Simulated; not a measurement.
Reactions of CH$_{6}$BClSSi (`S[SiH2]BCCl`).

Gas-phase electronic energies from the program, PBE0-D4/def2-TZVP geometries. CCSD(T)/CBS adds triple-zeta CCSD(T) − MP2 to the extrapolated MP2 energy (def2 sets, frozen cores). This one scheme is used for every species, atoms too. Open shells (•) are unrestricted, without spin–orbit coupling. Spin–orbit coupling would lower the free atoms: a little for B, C, Cl, S, Si. Bonds to Se are less sure, by a few kJ/mol each and by 10 to 20 or more in all where they break to atoms, as the def2 sets lack core-valence functions. Scalar relativity is left out up to krypton. One conformer a species, not always the lowest. Close contacts that the SMILES don't draw, and that count in the energies: Cl···B 2.14 Å in `S[SiH2]BCCl`.

```csv
reaction,MP2/CBS(def2) (kJ/mol)
`S[SiH2]BCCl` → B• + C• + Cl• + 6 H• + S• + Si•,3632
`S[SiH2]BCCl` → `CS[SiH2]BCl`,-87
`S[SiH2]BCCl` + `CC` → `CC[SiH2]S` + `BCCl`,8
`S[SiH2]BCCl` + `C[SeH]` → `C[Se][SiH2]S` + `BCCl`,-74
`S[SiH2]BCCl` + `O[SiH2]O` → `OBCCl` + `O[SiH2][SiH2]S`,-31
`S[SiH2]BCCl` → `[CH2]` (triplet) + `S[SiH2]BCl`,350
`S[SiH2]BCCl` + `OCF` → `FCOB[SiH2]S` + `CCl`,-101
`S[SiH2]BCCl` + CH₄ → `CB[SiH2]S` + `CCl`,28
`S[SiH2]BCCl` + HCl → `S[SiH2]BCl` + `CCl`,-72
`S[SiH2]BCCl` + NH₃ → `N[SiH2]S` + `BCCl`,-49
```

(1) Give the CCSD(T)/CBS values in the same order. (Best estimate.)

Largest T1 diagnostic: 0.014, for B•.

Results:

(1) Computed: 3589, -87, 8, -69, -39, 335, -108, 21, -74, -48 kJ/mol.

Wall-clock times of runs on species here (2 to 12 atoms): PBE0-D4/def2-TZVP relaxation (20 runs), 0.65 s to 2.2 min each on 2 to 4 threads, plus one NVIDIA H100 GPU for one of the runs; PBE0-D4/def2-TZVP vibrational analysis (16 runs), 1.5 s to 2.7 min each on 2 to 4 threads. They ran on various AMD EPYC, Arm Neoverse and Intel Xeon processors (where recorded). Some hosts and some GPUs were shared, so the times are rough. The program was a development build.
